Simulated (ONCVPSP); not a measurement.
Pseudopotential generation for Am: ONCV, PBE, scalar-relativistic.

The input file (ONCVPSP 4.0.1):

```
# ATOM AND REFERENCE CONFIGURATION
# atsym  z   nc   nv     iexc    psfile
  Am 95.00   13    4        4      upf
#
#   n    l    f
    1    0    2.00
    2    0    2.00
    2    1    6.00
    3    0    2.00
    3    1    6.00
    3    2   10.00
    4    0    2.00
    4    1    6.00
    4    2   10.00
    4    3   14.00
    5    0    2.00
    5    1    6.00
    5    2   10.00
    5    3    7.00
    6    0    2.00
    6    1    6.00
    7    0    1.50
#
# PSEUDOPOTENTIAL AND OPTIMIZATION
# lmax
    3
#
#   l,   rc,      ep,       ncon, nbas, qcut
    0    2.45    0.00    4    7    5.50
    1    1.65    0.00    3    7    4.60
    2    2.25    0.08    4    7    4.20
    3    1.65    0.00    5   10   12.20
#
# LOCAL POTENTIAL
# lloc, lpopt,  rc(5),   dvloc0
    4    5    1.15    0.00
#
# VANDERBILT-KLEINMAN-BYLANDER PROJECTORs
# l, nproj, debl
    0    2    3.20
    1    1    2.50
    2    2    3.80
    3    2    0.80
#
# MODEL CORE CHARGE
# icmod, fcfact, rcfact
    3    1.75    1.20
#
# LOG DERIVATIVE ANALYSIS
# epsh1, epsh2, depsh
   -3.00    5.00    0.02
#
# OUTPUT GRID
# rlmax, drl
    6.00    0.01
#
# TEST CONFIGURATIONS
# ncnf
    4
# nvcnf
#   n    l    f
    4
    5    3    7.00
    6    0    2.00
    6    1    6.00
    7    0    2.00
#
    4
    5    3    7.00
    6    0    2.00
    6    1    6.00
    7    0    1.00
#
    4
    5    3    7.00
    6    0    2.00
    6    1    6.00
    7    0    0.00
#
    5
    5    3    7.00
    6    0    2.00
    6    1    6.00
    7    0    0.00
    7    1    1.00
#
```

Command:

```bash
oncvpsp.x < Am.dat > Am.out
```

The program printed (shortened: citation, most of the input echo, consistency checks and plot data are left out):

```
ONCVPSP  (Optimized Norm-Conservinng Vanderbilt PSeudopotential)
scalar-relativistic version 4.0.1

#   n    l    f        energy (Ha)
    1    0    2.00    -4.6180813E+03
    2    0    2.00    -8.7423153E+02
    2    1    6.00    -7.1701843E+02
    3    0    2.00    -2.2305111E+02
    3    1    6.00    -1.7978506E+02
    3    2   10.00    -1.4430432E+02
    4    0    2.00    -5.7951319E+01
    4    1    6.00    -4.3849628E+01
    4    2   10.00    -3.0364479E+01
    4    3   14.00    -1.6304141E+01
    5    0    2.00    -1.3088330E+01
    5    1    6.00    -8.6634623E+00
    5    2   10.00    -4.1948692E+00
    5    3    7.00    -2.0319894E-01
    6    0    2.00    -1.9789967E+00
    6    1    6.00    -9.5150330E-01
    7    0    1.50    -2.3405390E-01

Reference configufation results
  iterations    33
  all-electron total energy (Ha)   -3.03903286D+04

Begin loop to  construct optimized pseudo wave functions
and semi-local pseudopoentials for all angular momenta

Calculating optimized projector #   1

 for l=   0

    Fraction of norm inside rc  0.978955
    Optimizing pswf for qcut=   5.49 a_B^-1,  ecut=  15.09 Ha
    Residual kinetic energy error=  3.58D-07 Ha

    Energy error per electron        Cutoff
         Ha          eV             Ha
         0.01000     0.27211        6.46
         0.00100     0.02721        9.37
         0.00010     0.00272       11.36
         0.00001     0.00027       13.01

Calculating optimized projector #   2

 for l=   0

    Fraction of norm inside rc  0.108750
    Optimizing pswf for qcut=   5.49 a_B^-1,  ecut=  15.09 Ha
    Residual kinetic energy error=  1.38D-06 Ha

    Energy error per electron        Cutoff
         Ha          eV             Ha
         0.01000     0.27211        4.86
         0.00100     0.02721        9.16
         0.00010     0.00272       11.64
         0.00001     0.00027       13.56

Calculating optimized projector #   1

 for l=   1

    Fraction of norm inside rc  0.477278
    Optimizing pswf for qcut=   4.61 a_B^-1,  ecut=  10.62 Ha
    Residual kinetic energy error=  4.65D-03 Ha

    Energy error per electron        Cutoff
         Ha          eV             Ha
         0.01000     0.27211        8.87
         0.00100     0.02721       34.09
         0.00010     0.00272       72.73

WARNING wellstate: moderately localized bound state found for n= 6 l=  2
WARNING scattering state with energy  0.05000000
WARNING will be used for the first projector

   Wellstate for l =  2  n =  7
     eigenvalue =   0.0500
     asymptotic potential =   0.5500
     half-point radius = 14.3909

   Wellstate for l =  2  n =  9
     eigenvalue =   3.8500
     asymptotic potential =   4.3500
     half-point radius =  4.1501

Calculating optimized projector #   1

 for l=   2

    Fraction of norm inside rc  0.081961
    Optimizing pswf for qcut=   4.19 a_B^-1,  ecut=   8.79 Ha
    Residual kinetic energy error=  3.63D-05 Ha

    Energy error per electron        Cutoff
         Ha          eV             Ha
         0.01000     0.27211        2.99
         0.00100     0.02721        4.56
         0.00010     0.00272        5.92
         0.00001     0.00027       24.49

Calculating optimized projector #   2

 for l=   2

    Fraction of norm inside rc  0.115406
    Optimizing pswf for qcut=   4.19 a_B^-1,  ecut=   8.79 Ha
    Residual kinetic energy error=  5.37D-03 Ha

    Energy error per electron        Cutoff
         Ha          eV             Ha
         0.01000     0.27211        7.58
         0.00100     0.02721       12.38
         0.00010     0.00272       38.56
         0.00001     0.00027       45.49

   Wellstate for l =  3  n =  6
     eigenvalue =   0.5968
     asymptotic potential =   1.0968
     half-point radius =  4.5260

Calculating optimized projector #   1

 for l=   3

    Fraction of norm inside rc  0.752373
    Optimizing pswf for qcut=  12.21 a_B^-1,  ecut=  74.49 Ha
    Residual kinetic energy error=  1.32D-07 Ha

    Energy error per electron        Cutoff
         Ha          eV             Ha
         0.01000     0.27211       42.77
         0.00100     0.02721       51.46
         0.00010     0.00272       58.39
         0.00001     0.00027       64.15

Calculating optimized projector #   2

 for l=   3

    Fraction of norm inside rc  0.079728
    Optimizing pswf for qcut=  12.21 a_B^-1,  ecut=  74.49 Ha
    Residual kinetic energy error=  2.00D-08 Ha

    Energy error per electron        Cutoff
         Ha          eV             Ha
         0.01000     0.27211       36.17
         0.00100     0.02721       46.68
         0.00010     0.00272       55.19
         0.00001     0.00027       61.94

Construct Vanderbilt / Kleinmman-Bylander projectors

B matrix Hermiticity error, ll=   0
   1   2    1.8375E-04

  Orthonormal projector coefficients  1.4113E+01  1.2475E+00

B matrix Hermiticity error, ll=   2
   1   2   -1.1507E-04

  Orthonormal projector coefficients  8.2167E+00  9.0248E-01

B matrix Hermiticity error, ll=   3
   1   2    1.2356E-04

  Orthonormal projector coefficients -2.6552E+00 -1.1805E+00

Model core correction analysis
  based on d2Exc/dn_idn_j

d2excae - all-electron derivatives

   -1.456085D-02   -1.500090D-02   -1.174308D-02   -2.909414D-03
   -1.500072D-02   -2.196614D-02   -1.729653D-02   -1.482253D-03
   -1.174286D-02   -1.729647D-02   -1.956260D-02   -3.763989D-03
   -2.908601D-03   -1.481742D-03   -3.761973D-03   -2.871149D-02

d2excps - pseudofunction derivatives with no core correction

   -2.683208D-02   -2.428207D-02   -1.545377D-02   -3.677100D-03
   -2.428139D-02   -2.744417D-02   -1.770162D-02   -2.126809D-03
   -1.545373D-02   -1.770145D-02   -2.037846D-02   -3.857651D-03
   -3.676331D-03   -2.125905D-03   -3.855621D-03   -2.878802D-02

rms 2nd derivative error    4.895334E-03

rmatch, rhocmatch    1.0882    8.5202

Teter function model core charge with specified parameters

d2excps - pseudofunction derivatives with core correction

   -2.309751D-02   -2.135423D-02   -1.462896D-02   -3.414263D-03
   -2.135424D-02   -2.250103D-02   -1.701765D-02   -1.682391D-03
   -1.462878D-02   -1.701750D-02   -2.024162D-02   -3.793147D-03
   -3.413469D-03   -1.681882D-03   -3.791118D-03   -2.874739D-02

rms 2nd derivative error    3.276424E-03

Pseudoatom total energy  -83.169004

Diagnostic tests using Vanderbilt-Kleinman-Bylander pseudopotentials
  1 or more projectors used as specified by nproj input data

   l    rcore       rmatch      e in        delta e   norm test  slope test

   0   2.4549369   2.5294741  -1.9789967   0.0000013   1.0001802   1.0001683
   0   2.4549369   2.5294741  -0.2340539   0.0000009   1.0000220   1.0000175

   1   1.6541451   1.7043685  -0.9515033   0.0001259   1.0000267   1.0005354

   2   2.2577123   2.3262613   0.0500000   0.0000027   1.0000618   1.0000618
   2   2.2577123   2.3262613   3.8500000   0.0000962   1.0005901   1.0005901

   3   1.6541451   1.7043685  -0.2031989  -0.0000040   1.0001946   1.0001772
   3   1.6541451   1.7043685   0.5968011  -0.0000155   1.0003953   1.0003953

 Testing for bound ghosts
   n   l    E NL Schr. Eq   E Basis Diag.   E Cutoff

       0                       -7.252190     31.77  WARNING - GHOST(-)
   1   0       -1.978995       -1.978970     31.77
   2   0       -0.234053       -0.223385     31.77

       1                       -3.697009     56.11  WARNING - GHOST(-)
   2   1       -0.951377       -0.950285     56.11

   3   2       -0.140496       -0.128540     50.53

   4   3       -0.203203       -0.200992    223.29

 Testing for highly-localized positive-energy ghosts
       l    <radius>/rc     E Basis Diag.   E Cutoff

       2        0.424395        4.451066     50.53  WARNING - GHOST(+)

Test configuration 0

   n   l     f        eae           eps        diff
   1   0  2.0000-4618.08130634
   2   0  2.0000 -874.23153452
   2   1  6.0000 -717.01842950
   3   0  2.0000 -223.05110958
   3   1  6.0000 -179.78505976
   3   2 10.0000 -144.30432321
   4   0  2.0000  -57.95131879
   4   1  6.0000  -43.84962821
   4   2 10.0000  -30.36447927
   4   3 14.0000  -16.30414076
   5   0  2.0000  -13.08833029
   5   1  6.0000   -8.66346231
   5   2 10.0000   -4.19486919
   5   3  7.0000   -0.20319894   -0.20320289   -3.95D-06
   6   0  2.0000   -1.97899668   -1.97899539    1.29D-06
   6   1  6.0000   -0.95150330   -0.95137743    1.26D-04
   7   0  1.5000   -0.23405390   -0.23405298    9.15D-07

    Total energies and differences
      AE_ref= -3.03903286D+04  AE_tst= -3.03903286D+04  dif=  0.00D+00
      PS_ref= -8.31690044D+01  PS_tst= -8.31690044D+01  dif=  0.00D+00
      PSP excitation error=  0.00D+00

Test configuration 1

   n   l     f        eae           eps        diff
   1   0  2.0000-4617.97114484
   2   0  2.0000 -874.12183185
   2   1  6.0000 -716.90870988
   3   0  2.0000 -222.94182834
   3   1  6.0000 -179.67577888
   3   2 10.0000 -144.19502861
   4   0  2.0000  -57.84196887
   4   1  6.0000  -43.74026763
   4   2 10.0000  -30.25512261
   4   3 14.0000  -16.19482885
   5   0  2.0000  -12.97892334
   5   1  6.0000   -8.55394352
   5   2 10.0000   -4.08512119
   5   3  7.0000   -0.09295913   -0.09290403    5.51D-05
   6   0  2.0000   -1.86776782   -1.86794444   -1.77D-04
   6   1  6.0000   -0.84007027   -0.83998896    8.13D-05
   7   0  2.0000   -0.14248100   -0.14249006   -9.06D-06

    Total energies and differences
      AE_ref= -3.03903286D+04  AE_tst= -3.03904224D+04  dif= -9.38D-02
      PS_ref= -8.31690044D+01  PS_tst= -8.32628522D+01  dif= -9.38D-02
      PSP excitation error=  6.50D-05

Test configuration 2

   n   l     f        eae           eps        diff
   1   0  2.0000-4618.20201484
   2   0  2.0000 -874.35166098
   2   1  6.0000 -717.13857412
   3   0  2.0000 -223.17071999
   3   1  6.0000 -179.90466901
   3   2 10.0000 -144.42394926
   4   0  2.0000  -58.07100566
   4   1  6.0000  -43.96932587
   4   2 10.0000  -30.48417082
   4   3 14.0000  -16.42377823
   5   0  2.0000  -13.20805925
   5   1  6.0000   -8.78331328
   5   2 10.0000   -4.31496835
   5   3  7.0000   -0.32360477   -0.32370250   -9.77D-05
   6   0  2.0000   -2.10064463   -2.10047170    1.73D-04
   6   1  6.0000   -1.07297196   -1.07277166    2.00D-04
   7   0  1.0000   -0.33198694   -0.33196618    2.08D-05

    Total energies and differences
      AE_ref= -3.03903286D+04  AE_tst= -3.03901875D+04  dif=  1.41D-01
      PS_ref= -8.31690044D+01  PS_tst= -8.30277476D+01  dif=  1.41D-01
      PSP excitation error= -1.10D-04

Test configuration 3

   n   l     f        eae           eps        diff
   1   0  2.0000-4618.47040892
   2   0  2.0000 -874.61854789
   2   1  6.0000 -717.40550057
   3   0  2.0000 -223.43631164
   3   1  6.0000 -180.17025589
   3   2 10.0000 -144.68957871
   4   0  2.0000  -58.33676265
   4   1  6.0000  -44.23510238
   4   2 10.0000  -30.74992767
   4   3 14.0000  -16.68940170
   5   0  2.0000  -13.47382643
   5   1  6.0000   -9.04933768
   5   2 10.0000   -4.58150924
   5   3  7.0000   -0.58997713   -0.59039568   -4.19D-04
   6   0  2.0000   -2.37007520   -2.36963216    4.43D-04
   6   1  6.0000   -1.34045062   -1.34001191    4.39D-04

    Total energies and differences
      AE_ref= -3.03903286D+04  AE_tst= -3.03897511D+04  dif=  5.78D-01
      PS_ref= -8.31690044D+01  PS_tst= -8.25910701D+01  dif=  5.78D-01
      PSP excitation error= -3.68D-04

Test configuration 4

psatom: WARNING lschvkbb convergence error n,l,iter=   3   1   2
ea(ii),et,emin,emax -3.590728E-01 -3.949800E-01 -3.949800E-01 -3.949800E-01
run_config: WARNING for fully non-local PS atom, stg. 2
 WARNING no output for configuration 5
```

Note: ghosts flagged at negative energy: s at -197.3 eV, p at -100.6 eV; GHOST(+) flagged for d at 121.1 eV. A true bound ghost makes a file unfit for plane-wave use.

The run took about 5.5 s on one core of a shared server CPU.
